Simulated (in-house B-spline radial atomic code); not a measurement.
Radial electron density of Te⁺, [Kr] 4d10 5s2 5p3. Method: non-relativistic LC-wPBE, spin-polarised, spherical fractional occupations, point nucleus. Calculated with a radial B-spline atomic code at the basis-set limit.

Columns: r (bohr), 4πr²n(r) (electrons per bohr), bar.

```
 0.00138    2.056 #
 0.00171    3.051 ##
 0.00212    4.493 ##
 0.00262    6.515 ###
 0.00324    9.341 #####
 0.00401    13.21 #######
 0.00496    18.31 ##########
 0.00614    24.83 #############
  0.0076    32.71 #################
 0.00941    41.62 ######################
  0.0116    50.54 ##########################
  0.0144    58.65 ###############################
  0.0178    63.94 #################################
  0.0221    65.36 ##################################
  0.0273    62.96 #################################
  0.0338    58.98 ###############################
  0.0418    57.53 ##############################
  0.0518    62.35 ################################
  0.0641    73.02 ######################################
  0.0793     83.2 ###########################################
  0.0981    84.44 ############################################
   0.121    74.94 #######################################
    0.15    63.62 #################################
   0.186    62.76 #################################
    0.23    70.03 ####################################
   0.285    68.69 ####################################
   0.353    50.37 ##########################
   0.436    29.61 ###############
    0.54    22.61 ############
   0.668    26.01 ##############
   0.827    25.41 #############
    1.02    17.71 #########
    1.27    9.312 #####
    1.57    5.128 ###
    1.94    3.599 ##
     2.4     2.56 #
    2.97    1.418 #
    3.68   0.5403 
    4.55   0.1383 
    5.63  0.02197 
    6.97 0.001924 
    8.62 8.213e-05
```

On this grid the curve has 4 maxima, near 0.0221, 0.0981, 0.23, 0.668 bohr.

The 5s down radial function P(r) = rR(r), positive near the nucleus:

```
r (bohr)         P
0.000385  0.006644
0.000589   0.01006
0.000902   0.01515
 0.00138    0.0226
 0.00212   0.03337
 0.00324     0.048
 0.00496   0.06681
  0.0076   0.08794
  0.0116     0.105
  0.0178    0.1045
  0.0273   0.06488
  0.0418  -0.02845
  0.0641   -0.1449
  0.0981   -0.1665
    0.15   0.02243
    0.23    0.2571
   0.353   0.08893
    0.54   -0.3558
   0.827   -0.2132
    1.27    0.5085
    1.94    0.7943
    2.97    0.4561
    4.55    0.1083
    6.97   0.00813
```

The run behind this took 2.3 s on one thread (processor not recorded).
